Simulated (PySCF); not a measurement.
A PySCF script (with the pyscf-properties extension) for the NMR shieldings of `InChI=1S/C4H8N.CH3NSi.Ga.2H/c1-2-4-5-3-1;2-1-3;;;/h1-4H2;3H3;;;/q-1;;+1;;`, on a GFN2-xTB geometry:

```python
import basis_set_exchange as bse
import numpy as np
from pyscf import gto, dft
from pyscf.prop import nmr

atoms = """
Si    2.605155    2.097897    0.098396
C     2.110434    0.514982    0.962758
N     1.728966   -0.471256    1.430830
Ga    0.505285   -2.066184    1.367507
N    -0.794838   -1.425362    0.218153
C    -1.897363   -0.568687    0.592753
C    -1.664279    0.742664   -0.181162
C    -0.842214    0.308432   -1.407740
C    -0.631833   -1.206408   -1.203140
H     3.117815    1.662024   -1.196366
H     3.618222    2.728807    0.939326
H     1.383622    2.893083   -0.003404
H     1.474938   -3.055489    0.703527
H     0.045581   -2.170653    2.823389
H    -2.850910   -1.015887    0.274347
H    -1.922666   -0.428277    1.676925
H    -1.098138    1.442550    0.435750
H    -2.605412    1.213493   -0.461159
H     0.118667    0.826679   -1.434001
H    -1.363553    0.509620   -2.342485
H     0.352354   -1.551532   -1.534063
H    -1.400244   -1.762681   -1.760991
"""
names = dict.fromkeys(["Si", "C", "N", "Ga", "H"], "pcSseg-1")
basis = {el: gto.basis.parse(bse.get_basis(n, elements=[el], fmt="nwchem")) for el, n in names.items()}
mol = gto.M(atom=atoms, basis=basis, charge=0, verbose=0)
mf = dft.RKS(mol, xc="PBE0")
mf.grids.level = 2
mf.grids.alignment = dft.numint.BLKSIZE   # the property module wants whole blocks of grid points
mf.conv_tol = 1e-9
mf.kernel()

calc = nmr.RKS(mf)   # GIAO
C = mf.mo_coeff
Co = C[:, mf.mo_occ > 0]
resp = mf.gen_response(singlet=True, hermi=2)
def vind(x):   # induced exchange potential for any number of trial vectors
    d = np.einsum("pi,xij,qj->xpq", C, 2 * x.reshape(-1, C.shape[1], Co.shape[1]), Co, optimize=True)
    return np.einsum("xpq,pi,qj->xij", resp(d - d.transpose(0, 2, 1)), C, Co, optimize=True).ravel()
mo1, _ = nmr.rhf.solve_mo1(calc, with_cphf=vind)
sigma = calc.kernel(mo1)
for i, s in enumerate(sigma):   # ppm
    print("%2d %-2s %9.2f" % (i, mol.atom_pure_symbol(i), np.trace(s) / 3))
```

**Question.** What are the results?

**Answer.** 
```
 0 Si    442.85
 1 C      43.50
 2 N     -48.70
 3 Ga   1483.73
 4 N     178.55
 5 C     129.94
 6 C     157.42
 7 C     159.33
 8 C     130.07
 9 H      27.32
10 H      27.45
11 H      27.54
12 H      27.62
13 H      27.92
14 H      28.63
15 H      27.96
16 H      30.29
17 H      30.04
18 H      30.46
19 H      30.14
20 H      27.91
21 H      28.53
```

These numbers come from an equivalent density-fitted implementation of the same equations, which agrees with the script to about 0.01 ppm for H and up to a few tenths of a ppm for heavy atoms, so last digits may differ.

Relativistic effects, spin–orbit coupling among them, are left out; they matter for Ga and for the light atoms bonded to it.

Size and cost of the density-fitted run: 249 basis functions, 91 s wall time on 1 thread of an Arm Neoverse V1, shared host; peak memory 1.1 GiB.
